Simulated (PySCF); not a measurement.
Excitations are Tamm–Dancoff values on a coarser integration grid. The basis has no diffuse functions, so Rydberg states are missing or too high.

Cartesian coordinates (Å):
```xyz
13

Si    -1.9596    -1.4128    -1.6157
Si    -1.8333     0.3721    -0.1062
Si     0.4093     0.7024     0.4251
Si     2.0768     0.3560     1.6923
Si     2.5100     1.2875    -0.3357
H     -1.1296    -1.1008    -2.8074
H     -1.4382    -2.6418    -0.9656
H     -3.3624    -1.6478    -2.0505
H     -2.3771     1.6162    -0.7163
H     -2.5835     0.0771     1.1442
H      2.6132    -0.1518     2.9854
H      3.2082     0.5224    -1.4083
H      2.8900     2.7203    -0.4904
```
Charge 0, multiplicity 1.

Problem. Give the S1–T1 gap (TDA), LUMO, HOMO, HOMO–LUMO gap and dipole moment at the level r2SCAN-D4/def2-TZVP (PySCF 2.14.0).

Solution. 
- S1–T1 gap (TDA) = 1.67 eV
- LUMO = -2.67 eV
- HOMO = -5.46 eV
- HOMO–LUMO gap = 2.78 eV
- dipole moment = 1.00 D
